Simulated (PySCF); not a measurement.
**Nd(Cp)(CH3)2 at several levels of theory**

Computed with PySCF 2.14.0 (density fitting, no spin-orbit coupling) at the geometry relaxed with PBE0:

```xyz
19
Nd(Cp)(CH3)2 (singlet in the valence; each metal's 4f electrons, 3 of them, lie in its core potential, out of spins and levels)
Nd    0.0000    0.0147   -0.6297
C     0.0000    1.2049    1.8574
C    -1.1494    0.3724    1.8761
C    -0.7115   -0.9692    1.8633
C     0.7115   -0.9692    1.8633
C     1.1494    0.3724    1.8761
H     0.0000    2.2960    1.9055
H    -2.1869    0.7079    1.8956
H    -1.3538   -1.8512    1.8949
H     1.3538   -1.8512    1.8949
H     2.1869    0.7079    1.8956
C     2.0616   -0.0029   -1.9737
H     2.1102    0.8855   -2.6388
H     3.0245   -0.0257   -1.4294
H     2.0809   -0.8746   -2.6617
C    -2.0616   -0.0029   -1.9737
H    -2.0809   -0.8746   -2.6617
H    -3.0245   -0.0257   -1.4294
H    -2.1102    0.8855   -2.6388
```

```
level                                                 basis    state  HOMO (eV)  gap (eV)  charge on Nd1 (e)  population of f-type functions on Nd1 (polarisation alone where 4f lies in the core)  dipole about the centre of mass (D)  largest force component (eV/Å)
 PBE0     Nd lcecp-1-SVP with ECP49, C def2-SVP, H def2-SVP  singlet      -5.72      4.05               1.13                                                                                  0.04                                 0.79                            0.02
wB97X                                              the same  singlet      -8.08      8.24               1.14                                                                                  0.05                                 0.79                            0.13
 PBE0  Nd lcecp-1-TZVP with ECP49, C def2-TZVP, H def2-TZVP  singlet      -5.77      4.05               1.59                                                                                  0.05                                 1.09                            0.33
```

In the lcecp rows the 4f levels are missing from HOMO and gap, and the state counts the valence alone.

Charges are Mulliken's, which hang on the basis. The relaxation used the grid (50, 194), these runs (75, 302) or, all-electron (x2c bases, spin-free X2C Hamiltonian), (99, 590).

Question: What does PBE with Nd lcecp-1-SVP with ECP49, C def2-SVP, H def2-SVP give here?

Answer: state singlet, HOMO (eV) -4.54, gap (eV) 2.11, charge on Nd1 (e) 0.93, population of f-type functions on Nd1 (polarisation alone where 4f lies in the core) 0.04, dipole about the centre of mass (D) 0.69, largest force component (eV/Å) 0.28. Time: 15 s on 4 threads of Arm Neoverse V2 (shared host), from an already converged density.

In the first row's basis the gap widens with exact exchange: 2.1 eV for PBE (none); 4.0 eV for PBE0 (a fixed share); 8.2 eV for wB97X (rising or full at long range).

No frequency check is given that shows the relaxed geometry to be a minimum. An lcecp potential fixes the number of 4f electrons, so in runs with it no electron can move into or out of that shell.
